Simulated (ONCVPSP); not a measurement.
Logarithmic derivatives: Ra (Z = 88), ONCV

Ra, optimised norm-conserving Vanderbilt (ONCV), made with ONCVPSP 4.0.1 (PBEsol, scalar-relativistic). Core [Xe] 4f14 5d10, reference 6s2 6p6 7s1 7p1. Waves: 6s+7s: rc 3.00 bohr, ncon 4, nbas 8, qcut 4.3 1/bohr, 2 projectors; 6p+7p: rc 3.00 bohr, ncon 5, nbas 10, qcut 4.9 1/bohr, 2 projectors; d scattering state at 0.38 Ha: rc 2.70 bohr, ncon 4, nbas 9, qcut 3.9 1/bohr, 2 projectors, debl 1.8 Ha. Local part: polynomial inside 2.45 bohr (lpopt 5, dvloc0 0 Ha). Core correction: Teter function, fcfact 3.75, rcfact 1.5.

In the d channel the program set the typed energies aside and used 0.050, 1.850 Ha.

The phase is arctan(r·R′/R) of the radial function R(r), unwrapped; energies in Ha, scanned from -3 to 5 Ha. A pole is an energy at which the radial function vanishes at the test radius. The pseudo phase is shifted by a multiple of π to meet the all-electron one at the reference energy, and phase errors are pseudo minus all-electron; the curves can meet again beyond the range given. Levels narrower than the energy grid can be missing from the lists of poles.

**Question.** For each channel, where are the poles, and over which energies does the pseudopotential scatter like the atom?

**Answer.**

| channel | radius (bohr) | reference energy (Ha) | poles, all-electron | poles, pseudo | unbroken range about the reference energy with phases within 0.05 rad | phase error 1 Ha above the reference energy (rad) |
| --- | --- | --- | --- | --- | --- | --- |
| s | 3.04 | -0.15 | -1.27, 1.58 | -1.27, 1.53, 3.05 | below 2.1 | -0.002 |
| p | 3.04 | -0.06 | -0.45, 2.46 | -0.45, 2.40, 4.90 | below 3.2 | -0.004 |
| d | 2.75 | 0.05 | -2.58, 1.00 | 1.00, 4.42 | -2.5 to 2.5 | -0.001 |

Phases in the p channel:

```csv
E (Ha),all-electron,pseudo
-2.98,1.397,1.397
-2.54,1.375,1.375
-2.10,1.341,1.341
-1.66,1.279,1.279
-1.22,1.105,1.105
-0.78,-0.820,-0.821
-0.34,-1.641,-1.641
0.10,-1.873,-1.873
0.54,-2.516,-2.517
0.98,-4.164,-4.168
1.42,-4.514,-4.516
1.86,-4.628,-4.632
2.30,-4.693,-4.699
2.74,-4.745,-4.758
3.18,-4.801,-4.841
3.62,-4.892,-5.161
4.06,-5.177,-7.538
4.50,-7.063,-7.779
4.94,-7.617,-7.861
```

Timing: the ONCVPSP run behind this took 5.6 s on one thread (processor not recorded).
